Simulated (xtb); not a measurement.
triplet methylene (CH2), triplet, at a GFN2-xTB geometry.

Input for xtb:
```
$ xtb mol.xyz --gfn 1 --uhf 2 --etemp 5000 --json

# file mol.xyz
3

C      0.00386916     0.00066529     0.10150064
H      0.00046091     0.97908788    -0.31139250
H     -0.02367585    -0.98307960    -0.29761136
```

Task: Estimate the Mulliken partial charges in atom order that GFN1-xTB (xtb) returns for this input.

Result: C1 -0.11, H2 0.05, H3 0.05

Task: Estimate the dipole moment that GFN1-xTB returns for this input.

Result: 0.60 D

Task: What is the computed total energy (a free energy at this electronic temperature) (GFN1-xTB)?

Result: -2.9749 Eh
